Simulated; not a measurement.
Values are calculated unless marked as measured or tabulated.
Bk IV, configuration [Rn] 5f7 7s1 (not the ground configuration). Code: a radial shooting solver on a logarithmic mesh with Libxc functionals. Model: Dirac Kohn-Sham, PBE, spin-unpolarised, spherical densities, finite nucleus; open shells are shared between the two j in proportion to 2j + 1; Fermi nuclear charge, rms radius 5.82 fm (estimated from 0.836 A^(1/3) + 0.57 fm). Some entries of the table are withheld. Estimate them.

| orbital | occ. | eigenvalue (hartree) | <r^2> (bohr^2) | <1/r> (bohr^-1) |
|---|---|---|---|---|
| 1s1/2 | 2 | -4841.184 | 0.0002249 | 135.0 |
| 2s1/2 | 2 | -923.9181 | 0.003282 | (1) |
| 2p1/2 | 2 | -893.7937 | 0.002229 | 34.60 |
| 2p3/2 | 4 | -710.1960 | 0.003388 | 24.24 |
| 3s1/2 | 2 | -238.1503 | 0.02127 | 12.50 |
| 3p1/2 | 2 | -224.1317 | 0.01897 | (2) |
| 3p3/2 | 4 | -181.2434 | 0.02503 | (3) |
| 3d3/2 | 4 | -159.0033 | 0.01865 | 9.581 |
| 3d5/2 | 6 | -150.5755 | 0.02024 | 9.058 |
| 4s1/2 | 2 | -63.50250 | 0.09752 | 5.367 |
| 4p1/2 | 2 | -57.02508 | 0.09650 | 5.262 |
| 4p3/2 | 4 | -45.54580 | 0.1228 | 4.319 |
| 4d3/2 | 4 | -35.24665 | 0.1205 | 4.144 |
| 4d5/2 | 6 | -33.17582 | 0.1286 | 3.960 |
| 4f5/2 | 6 | -19.61298 | 0.1185 | 3.713 |
| 4f7/2 | 8 | -19.04945 | 0.1223 | 3.644 |
| 5s1/2 | 2 | -15.43592 | 0.4048 | 2.421 |
| 5p1/2 | 2 | -12.80858 | 0.4337 | 2.311 |
| 5p3/2 | 4 | -9.91447 | 0.5512 | 1.955 |
| 5d3/2 | 4 | -6.04626 | 0.6739 | 1.739 |
| 5d5/2 | 6 | -5.61226 | 0.7221 | 1.667 |
| 6s1/2 | 2 | (4) | 1.888 | 1.034 |
| 6p1/2 | 2 | (5) | 2.295 | 0.9288 |
| 6p3/2 | 4 | (6) | 3.051 | 0.7830 |
| 5f5/2 | 3 | -1.42589 | 1.466 | 1.188 |
| 5f7/2 | 4 | -1.36427 | 1.540 | 1.159 |
| 7s1/2 | 1 | -0.93722 | 9.756 | 0.4302 |

Answer. 
(1) 2s1/2 <1/r> (bohr^-1): 34.58
(2) 3p1/2 <1/r> (bohr^-1): 12.43
(3) 3p3/2 <1/r> (bohr^-1): 9.677
(4) 6s1/2 eigenvalue (hartree): -3.21452
(5) 6p1/2 eigenvalue (hartree): -2.41014
(6) 6p3/2 eigenvalue (hartree): -1.90415

The run behind this needed 0.18 s (wall time) on one thread (processor not recorded).
